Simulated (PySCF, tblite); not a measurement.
Compound: C4H14AlAs.
Structure used (GFN2-xTB), in Å, numbered top down from 1:
```
atom  x, y, z in Å
C1    -1.3723   -1.3685    0.2021
C2    -1.8955   -0.2217   -0.6541
C3    -0.7643    0.7312   -1.0768
C4    -0.3897    1.7057    0.0558
Al5    0.9489   -0.1489   -1.7002
As6    2.2010   -0.5103    0.5810
H7    -0.5666   -1.8802   -0.3395
H8    -2.1598   -2.0866    0.4207
H9    -0.9721   -1.0004    1.1493
H10   -2.6760    0.3215   -0.1100
H11   -2.3519   -0.6437   -1.5534
H12   -1.1748    1.3664   -1.8833
H13    0.4938    2.2843   -0.2379
H14   -0.1433    1.1650    0.9763
H15   -1.1974    2.4030    0.2802
H16    1.0975   -1.6064   -2.2470
H17    2.1233    0.8293   -2.0850
H18    2.9034    0.7701    0.8509
H19    2.4226   -0.9581    1.9975
H20    3.4681   -1.1409    0.1412
```

Jobs on this species (20 atoms, 84 electrons) with PySCF (density fitting) and tblite. Hardware of each: one thread of an Arm Neoverse V1 (shared host). Times come from a shared host and carry two figures at best.

| level and settings | work | basis functions | SCF cycles | wall time |
| --- | --- | --- | --- | --- |
| GFN2-xTB | Hessian by finite differences | – | – | – |
| PBE0/pcSseg-1 | shieldings, charges and field gradients | 203 | ? | ? |
| GFN2-xTB | L-BFGS relaxation | – | – | – |

Fill in the missing figures.

- PBE0/pcSseg-1; shieldings, charges and field gradients: 41 s, 11 SCF cycles
